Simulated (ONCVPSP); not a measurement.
**Pm (Z = 61) ONCV: all-electron and pseudo phase curves**

* Element: promethium
* Generator: ONCVPSP 4.0.1
* Type: optimised norm-conserving Vanderbilt (ONCV)
* Functional: LDA (Perdew-Zunger)
* Relativity: scalar-relativistic
* Frozen core: [Kr] 4d10
* Valence charge: 15
* Reference configuration: 4f5 5s2 5p6 (charge +2)
* Partial waves: 5s: rc 1.45 bohr, ncon 4, nbas 8, qcut 5 1/bohr, 3 projectors, debl 3.4 Ha; 5p: rc 1.80 bohr, ncon 3, nbas 6, qcut 4.3 1/bohr, 3 projectors, debl 3.4 Ha; d scattering state at 0.02 Ha: rc 1.70 bohr, ncon 5, nbas 9, qcut 5.5 1/bohr, 1 projector; 4f: rc 1.15 bohr, ncon 5, nbas 9, qcut 16.2 1/bohr, 1 projector
* Local potential: polynomial inside 1.15 bohr (lpopt 5, dvloc0 1 Ha)
* Core correction: polynomial model core, fcfact 0.7

In the d channel the program set the typed energies aside and used 0.050 Ha.

The phase is arctan(r·R′/R) of the radial function R(r), unwrapped; energies in Ha, scanned from -4 to 5 Ha. A pole is an energy at which the radial function vanishes at the test radius. The pseudo phase is shifted by a multiple of π to meet the all-electron one at the reference energy, and phase errors are pseudo minus all-electron; the curves can meet again beyond the range given. Levels narrower than the energy grid can be missing from the lists of poles.

Q: For each channel, where are the poles, and over which energies does the pseudopotential scatter like the atom?

A:

| channel | radius (bohr) | reference energy (Ha) | poles, all-electron | poles, pseudo | unbroken range about the reference energy with phases within 0.05 rad | phase error 1 Ha above the reference energy (rad) |
| --- | --- | --- | --- | --- | --- | --- |
| s | 1.47 | -2.03 | 1.27 | 1.27 | the whole range | -0.000 |
| p | 1.83 | -1.32 | 0.23 | 0.23 | the whole range | -0.000 |
| d | 1.73 | 0.05 | 2.82 | 2.09 | below 1.9 | -0.016 |
| f | 1.17 | -0.57 | 0.83 | 0.91 | below 2.4 | +0.008 |

Note: no bound ghost flagged; GHOST(+) flagged for s at 92.8 eV, p at 296.9 eV.

Phases in the f channel:

```csv
E (Ha),all-electron,pseudo
-3.98,1.078,1.088
-3.50,1.011,1.022
-3.02,0.912,0.926
-2.54,0.754,0.773
-2.06,0.478,0.502
-1.58,-0.012,0.010
-1.10,-0.630,-0.623
-0.62,-1.067,-1.067
-0.14,-1.313,-1.311
0.34,-1.464,-1.457
0.82,-1.568,-1.555
1.30,-1.650,-1.629
1.78,-1.723,-1.692
2.26,-1.795,-1.749
2.74,-1.873,-1.806
3.22,-1.967,-1.865
3.70,-2.089,-1.933
4.18,-2.262,-2.014
4.66,-2.523,-2.117
```

Cost: the ONCVPSP run behind this took 5 s of wall time on one thread (processor not recorded).
